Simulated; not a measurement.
Reactions of `[F][SnH]([SiH3])[Cl]`.

Program: an electronic-structure code. Geometries: PBE0-D4/def2-TZVP. ΔE: electronic, gas phase. CBS: MP2 limit from def2 TZ/QZ plus the TZ coupled-cluster correction, frozen cores. This one scheme is used for every species. Functionals use def2-TZVPP. Elements past krypton have def2 core potentials. For Ga, Ge, Sn outer-core shells are correlated without core-valence functions, which leaves a few kJ/mol of doubt a bond. Scalar relativity is left out up to krypton. One conformer a species, not always the lowest.

| reaction | PBE-D4 (kJ/mol) | revPBE-D4 (kJ/mol) | HF/CBS(def2) (kJ/mol) | CCSD(T)/CBS(def2) (kJ/mol) |
| --- | --- | --- | --- | --- |
| `[F][SnH]([SiH3])[Cl]` + `N[SiH](N)Cl` → `[NH2][SnH]([F])[Cl]` + `N[SiH]([SiH3])Cl` | 92 | 90 | 110 | 99 |
| `[F][SnH]([SiH3])[Cl]` + CH₃NH₂ → `C[NH][SnH]([F])[Cl]` + SiH₄ | 38 | 34 | 23 | 23 |
| `[F][SnH]([SiH3])[Cl]` + `C[N]([SiH3])[GeH3]` → `[F][SnH]([Cl])[GeH3]` + `CN([SiH3])[SiH3]` | -60 | -60 | -68 | -64 |
| `[F][SnH]([SiH3])[Cl]` + `CC[N](C)[GaH][CH3]` → `CC[N](C)[SnH]([F])[Cl]` + `[CH3][GaH][SiH3]` | 64 | 63 | 65 | 62 |

Largest T1 diagnostic: 0.013, for `CC[N](C)[GaH][CH3]`.

Wall times of runs on species here: PBE0-D4/def2-TZVP vibrational analysis (12 runs), 9 s to 9.5 min each. They ran on 2 to 4 threads of various AMD EPYC, Arm Neoverse and Intel Xeon processors (where recorded), plus one NVIDIA H100 GPU for one of the runs. Some shared hosts and GPUs; development build.
